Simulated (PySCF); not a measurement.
# Simulated absorption spectrum

C2H11NOSi3.
Z-matrix (Å and degrees, GFN2-xTB geometry), rows numbered from 1:
```
N 
Si  1  1.7202
C   2  1.9255  1  105.08
O   3  1.2193  2  117.62  1  -178.65
Si  3  1.9303  2  123.91  1     1.80
C   5  1.8906  3  108.56  2   175.56
Si  6  1.9042  5  114.84  3   -63.53
H   1  1.0070  2  119.06  3  -175.95
H   1  1.0071  2  120.09  3    43.31
H   2  1.4603  1  106.35  3   116.35
H   2  1.4695  1  117.07  3  -119.28
H   5  1.4645  3  108.09  2    52.75
H   5  1.4746  3  106.30  2   -64.07
H   6  1.0902  5  108.64  3    57.60
H   6  1.0907  5  109.48  3   173.18
H   7  1.4689  6  108.58  5  -175.23
H   7  1.4578  6  111.44  5    64.01
H   7  1.4681  6  109.01  5   -57.39
```

Level of theory: PySCF, TDDFT B3LYP/def2-SVPD, vertical, gas phase, core orbitals frozen in the response. Note that the optimisation stopped short of convergence; the values belong to its last geometry.

Broadening: Gaussians 0.3 eV wide at half height, area fixed by f = 4.319×10⁻⁹ ∫ε dν̃. The width is an assumption, not a result. The curve ends short of the highest state used, and states not computed would add to its high-energy end.

| E (eV) | ε (L mol⁻¹ cm⁻¹) |
| --- | --- |
| 1.97 | 0 |
| 2.08 | 0 |
| 2.18 | 0 |
| 2.28 | 1 |
| 2.38 | 2 |
| 2.48 | 2 |
| 2.59 | 1 |
| 2.69 | 0 |
| 2.79 | 0 |
| 2.89 | 0 |
| 2.99 | 0 |
| 3.10 | 0 |
| 3.20 | 0 |
| 3.30 | 0 |
| 3.40 | 0 |
| 3.50 | 0 |
| 3.61 | 0 |
| 3.71 | 0 |
| 3.81 | 0 |
| 3.91 | 0 |
| 4.01 | 0 |
| 4.11 | 1 |
| 4.22 | 10 |
| 4.32 | 63 |
| 4.42 | 206 |
| 4.52 | 367 |
| 4.62 | 400 |
| 4.73 | 469 |
| 4.83 | 790 |
| 4.93 | 982 |
| 5.03 | 697 |
| 5.13 | 314 |
| 5.24 | 196 |
| 5.34 | 257 |
| 5.44 | 595 |
| 5.54 | 2160 |

Question: Locate the maxima and give the states behind the curve.

Answer: 270 nm (4.59 eV), ε about 400, made up of S2 (92%) (hardly more than a shoulder); 252 nm (4.92 eV), ε about 980, made up of S3 (99%) (ε in L mol⁻¹ cm⁻¹; maxima over ε = 5, shares over 10%). At its high-energy end, 5.54 eV, the curve is still rising (ε about 2200, from S6). The states used: S1 2.42 eV (f 0.0000); S2 4.56 eV (f 0.0042); S3 4.92 eV (f 0.011); S4 5.33 eV (f 0.0022); S5 5.61 eV (f 0.0017); S6 5.75 eV (f 0.087); S7 6.11 eV (f 0.0022); S8 6.14 eV (f 0.025).

Question: Does any computed singlet lie in the visible range?

Answer: S1 lies in the visible range (380 to 750 nm), at 511 nm, dark in the vertical dipole picture (f under 0.0005); light of that wavelength is green, and its complementary colour is purple; a Tamm–Dancoff triplet lies at 696 nm, without intensity as long as spin–orbit coupling is left out.

Question: What would ε be at 4.92 eV, the highest of these maxima, with half the width (0.15 eV)?

Answer: About 1950 L mol⁻¹ cm⁻¹ against 984, a factor of about 1.98; a lone state at its own centre would give exactly 2.

Question: Coming from long wavelengths, where does ε first pass 100 L mol⁻¹ cm⁻¹?

Answer: At about 285 nm (4.35 eV), 1.93 eV above S1.

One conformer stands for the species.

The TDDFT B3LYP/def2-SVPD run behind this (18 atoms in its input) took 63 s on one thread of Arm Neoverse V2, with a peak memory of 0.95 GiB. The host was shared with other jobs.
